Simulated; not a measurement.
Computed order of ionisation of hassium. At each step one electron was removed from each of the four highest sub-shells of the ion before, moves of one valence electron (up to charge 6) and the configuration listed by NIST were tried, and the lowest configuration was kept. Level of theory: Dirac Kohn-Sham, BLYP, spin-unpolarised, spherical densities, finite nucleus; Fermi nuclear charge, rms radius of each element as measured or else 0.836 A^(1/3) + 0.57 fm (a radial shooting solver on a logarithmic mesh with Libxc functionals). Sub-shells are occupied by j as written (lower j first in brackets).

species                  lowest configuration found      NIST configuration  margin to the next tried (eV)  IE (eV)  NIST IE (eV)    kind
Hs14+    [Hg] 5f(5/2: 6, 7/2: 6) 6p(1/2: 2, 3/2: 0)  differs (not computed)                          5.148   292.04           314  theory
Hs15+    [Hg] 5f(5/2: 6, 7/2: 5) 6p(1/2: 2, 3/2: 0)  differs (not computed)                          5.318   320.17           351  theory
Hs16+    [Hg] 5f(5/2: 6, 7/2: 4) 6p(1/2: 2, 3/2: 0)  differs (not computed)                          5.490   348.98           371  theory
Hs17+    [Hg] 5f(5/2: 6, 7/2: 3) 6p(1/2: 2, 3/2: 0)  differs (not computed)                          5.664   378.43           409  theory
Hs18+    [Hg] 5f(5/2: 6, 7/2: 2) 6p(1/2: 2, 3/2: 0)                       -                          3.491   407.71             -
Hs19+    [Hg] 5f(5/2: 6, 7/2: 2) 6p(1/2: 1, 3/2: 0)                       -                          0.804   431.36             -
Hs20+                       [Hg] 5f(5/2: 6, 7/2: 2)                       -                          3.404   461.34             -
Hs21+                       [Hg] 5f(5/2: 6, 7/2: 1)                       -                          6.208   492.92             -
Hs22+                       [Hg] 5f(5/2: 6, 7/2: 0)                       -                          6.392   531.66             -
Hs23+                       [Hg] 5f(5/2: 5, 7/2: 0)                       -                         19.156   564.77             -
Hs24+                       [Hg] 5f(5/2: 4, 7/2: 0)                       -                         14.518   598.44             -
Hs25+                       [Hg] 5f(5/2: 3, 7/2: 0)                       -                          9.719   632.67             -
Hs26+                       [Hg] 5f(5/2: 2, 7/2: 0)                       -                          4.763   667.10             -
Hs27+         [Xe] 4f14 5d10 5f(5/2: 2, 7/2: 0) 6s1                       -                          0.347   693.91             -

Reference values: NIST Atomic Spectra Database (exp. = measured, semi-emp. = semi-empirical, theory = theoretical value adopted there). Spin polarisation and multiplet splitting are left out, so open shells lie too high by an amount that depends on their filling.

Beside tabulated values, note that spin-unpolarised runs miss the spin-polarisation part of the exchange energy of open shells.

Timing: 15 timed runs behind this needed 0.19 to 0.3 s of wall time each (median 0.26 s), on one thread (processor not recorded).
